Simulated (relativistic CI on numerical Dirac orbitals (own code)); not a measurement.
Inner-shell lines of Ta LI

Computed by Dirac-Coulomb-Breit CI, orbitals from a KLI potential per configuration, model QED, valence Slater integrals scaled by 0.85 (own radial code, finite nucleus).

Configuration list (outside the closed core 2s2 2p6 3s2 3p6): 1s²3d⁵, 1s3d⁵4p. Levels of other configurations are missing.

The table holds the strongest lines. The upper levels have an inner-shell vacancy. Auger decay, open to those above the ionisation limit, is not computed, and radiative decays to configurations outside the model are missing too. Absolute energies can be off by a few tenths of a per cent, and at this charge the scaling can make term splittings too narrow, so close lines can change order. LS names give the leading component, which can be well under half, for lower levels too. Brackets number the levels in order of energy.

```
   λ (Å)                  Upper               Lower   A (s⁻¹)  gA (s⁻¹)
0.182433    1s3d⁵4p ⁴D°7/2 [81]    1s²3d⁵ ²D5/2 [1]  1.50e+15  1.20e+16
0.182425   1s3d⁵4p ⁶P°7/2 [146]    1s²3d⁵ ⁶S5/2 [2]  1.49e+15  1.19e+16
0.182422   1s3d⁵4p ⁴F°9/2 [170]    1s²3d⁵ ⁴G7/2 [3]  1.19e+15  1.19e+16
0.182421   1s3d⁵4p ²G°9/2 [205]    1s²3d⁵ ²F7/2 [9]  1.43e+15  1.43e+16
0.182421  1s3d⁵4p ⁴H°13/2 [175]   1s²3d⁵ ²H11/2 [4]  9.42e+14  1.32e+16
 0.18242  1s3d⁵4p ²H°11/2 [188]    1s²3d⁵ ²G9/2 [6]  1.25e+15  1.51e+16
0.182415   1s3d⁵4p ⁶P°7/2 [251]   1s²3d⁵ ⁶S5/2 [11]  1.49e+15  1.19e+16
0.182415   1s3d⁵4p ⁴F°9/2 [268]   1s²3d⁵ ⁴D7/2 [13]  1.18e+15  1.18e+16
 0.18241  1s3d⁵4p ⁴H°13/2 [275]  1s²3d⁵ ⁴G11/2 [12]  1.28e+15  1.80e+16
 0.18241  1s3d⁵4p ⁴G°11/2 [320]   1s²3d⁵ ²H9/2 [19]  1.36e+15  1.63e+16
0.182409  1s3d⁵4p ²K°15/2 [293]  1s²3d⁵ ²I13/2 [15]  1.33e+15  2.13e+16
0.182409  1s3d⁵4p ²I°13/2 [294]  1s²3d⁵ ²I13/2 [15]  1.22e+15  1.70e+16
0.182408  1s3d⁵4p ²H°11/2 [358]   1s²3d⁵ ²G9/2 [25]  1.37e+15  1.64e+16
0.182408   1s3d⁵4p ²G°9/2 [349]   1s²3d⁵ ²G7/2 [23]  1.34e+15  1.34e+16
0.182407   1s3d⁵4p ²H°9/2 [333]   1s²3d⁵ ²G7/2 [20]  1.23e+15  1.23e+16
0.182404   1s3d⁵4p ²G°9/2 [396]   1s²3d⁵ ²F7/2 [29]  1.34e+15  1.34e+16
0.182401  1s3d⁵4p ²H°11/2 [403]  1s²3d⁵ ²H11/2 [30]  1.11e+15  1.33e+16
  0.1824  1s3d⁵4p ²H°11/2 [417]   1s²3d⁵ ²G9/2 [32]  1.27e+15  1.52e+16
0.182397  1s3d⁵4p ⁴H°13/2 [406]  1s²3d⁵ ²H11/2 [30]  9.76e+14  1.37e+16
0.182392   1s3d⁵4p ²H°9/2 [435]   1s²3d⁵ ²G7/2 [34]  1.26e+15  1.26e+16
```

Cost: the run behind this took 0.45 s of wall time on one thread (processor not recorded).
